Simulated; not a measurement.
Consider the formal exchange of groups at a C–S bond: `CSC(F)(F)F` + `[F][GeH3]` → `[F][GeH2][C](F)(F)F` + CH₃SH.

Gas-phase electronic energies from the program, PBE0-D4/def2-TZVP geometries. CBS: MP2 limit from def2 TZ/QZ plus the TZ coupled-cluster correction, frozen cores. This one scheme is used for every species. Functionals use def2-TZVPP. B3LYP here is the variant with VWN-RPA as its local correlation; programs differ in this. HSE06 is defined as in plane-wave codes. For Ge outer-core shells are correlated without core-valence functions, which leaves a few kJ/mol of doubt a bond. Scalar relativity is left out up to krypton.

`CSC(F)(F)F`:

Z-matrix (Å, degrees):
```
C
S 1 1.799
H 1 1.089 2 111.0
H 1 1.089 2 111.0 3 -123.8
H 1 1.090 2 105.7 3 118.1
C 2 1.797 1 98.4 3 62.1
F 6 1.331 2 108.3 1 -180.0
F 6 1.338 2 112.9 1 -60.4
F 6 1.338 2 112.9 1 60.4
```

`[F][GeH3]`:

```xyz
5

F    -0.120   -1.567   -0.506
Ge    0.007    0.086    0.028
H     1.463    0.503   -0.209
H    -0.980    0.890   -0.827
H    -0.370    0.087    1.514
```

`[F][GeH2][C](F)(F)F`:

Z-matrix (Å, degrees):
```
Ge
C 1 2.007
F 1 1.733 2 105.0
H 1 1.529 2 110.0 3 -115.7
H 1 1.529 2 110.0 3 115.7
F 2 1.346 1 109.9 3 179.9
F 2 1.338 1 112.3 3 -60.8
F 2 1.338 1 112.3 3 60.5
```

CH₃SH:

Cartesian coordinates in Å:
```
C 0.045 0.451 -0.190
S 0.586 -1.231 0.188
H -0.845 0.453 -0.818
H 0.862 0.914 -0.744
H -0.130 1.028 0.717
H -0.518 -1.615 0.847
```

| level | ΔE (kJ/mol) | difference from CCSD(T)/CBS |
| --- | --- | --- |
| LDA (SPW92) | 7.6 | 9.2 |
| PBE-D4 | -1.3 | 0.3 |
| revPBE-D4 | -0.3 | 1.3 |
| r2SCAN-D4 | 2.3 | 3.9 |
| PBE0-D4 | 0.6 | 2.2 |
| B3LYP-D4 | -3.4 | -1.8 |
| r2SCANh-D4 | 2.6 | 4.2 |
| r2SCAN0-D4 | 3.1 | 4.7 |
| HSE06-D4 | 0.4 | 2.0 |
| BHLYP-D4 | -1.3 | 0.3 |
| CAM-B3LYP-D4 | -1.2 | 0.4 |
| ωB97X-V | 0.4 | 2.0 |
| ωB97M-V | 0.8 | 2.4 |
| B2PLYP | -3.8 | -2.2 |
| PBE-QIDH | 0.8 | 2.4 |
| PBE | -2.7 | -1.1 |
| revPBE | -6.5 | -4.9 |
| BLYP | -8.8 | -7.2 |
| r2SCAN | 1.9 | 3.5 |
| PBE0 | -0.5 | 1.1 |
| B3LYP | -5.6 | -4.0 |
| r2SCAN0 | 2.7 | 4.3 |
| HSE06 | -0.6 | 1.0 |
| BHLYP | -2.3 | -0.7 |
| CAM-B3LYP | -2.3 | -0.7 |
| LC-ωPBE | -1.0 | 0.6 |
| RPA@PBE/def2-TZVPP | -6.2 | -4.6 |
| HF/def2-SVP | -4.2 | -2.6 |
| MP2/def2-SVP | 3.0 | 4.6 |
| CCSD/def2-SVP | 0.4 | 2.0 |
| CCSD(T)/def2-SVP | 2.3 | 3.9 |
| HF/def2-TZVPP | -2.3 | -0.7 |
| MP2/def2-TZVPP | -2.1 | -0.5 |
| SCS-MP2/def2-TZVPP | -3.4 | -1.8 |
| CCSD/def2-TZVPP | -5.7 | -4.1 |
| CCSD(T)/def2-TZVPP | -4.1 | -2.5 |
| HF/def2-QZVPP | -1.9 | -0.3 |
| MP2/def2-QZVPP | -0.5 | 1.1 |
| SCS-MP2/def2-QZVPP | -2.1 | -0.5 |
| CCSD/CBS(def2) | -3.2 | -1.6 |
| CCSD(T)/CBS | -1.6 | 0 |

Largest T1 diagnostic among the species: 0.013.

Leaving LDA and LC-ωPBE aside and taking each functional with its dispersion term where it has one, the values, not all of them listed here, spread over 12.7 kJ/mol, from BLYP-D4 to B97M-V. LDA lies +10.3 kJ/mol from PBE without D4. From BLYP to BHLYP (50 % exact exchange), in def2-TZVPP and without D4, ΔE moves by +6.5 kJ/mol. At CCSD(T), def2-SVP lies +3.9 kJ/mol from the extrapolated value and def2-TZVPP −2.5 kJ/mol.

CCSD(T)/CBS has its own doubt, a few kJ/mol and more with outer-core shells, so smaller differences from it don't rank the levels.

Wall times of runs on species here (5 to 9 atoms): LC-wPBE/def2-TZVPP single point, 0.4 s on 4 threads; HSE06-D4/def2-TZVPP single point, 1.9 s on 2 threads; B3LYP-D4/def2-TZVPP single point (4 runs), 0.5 to 4.2 s each on 2 to 4 threads; r2SCAN0-D4/def2-TZVPP single point (4 runs), 0.6 to 4.7 s each on 2 to 4 threads; PBE0-D4/def2-TZVP relaxation (4 runs), 2.7 to 29 s each on 2 to 4 threads; CCSD(T)/def2-TZVPP single point (4 runs), 1.4 s to 4.4 min each on 2 to 4 threads. They ran on various AMD EPYC, Arm Neoverse and Intel Xeon processors (where recorded). Some hosts were shared with other jobs. The program was a development build.
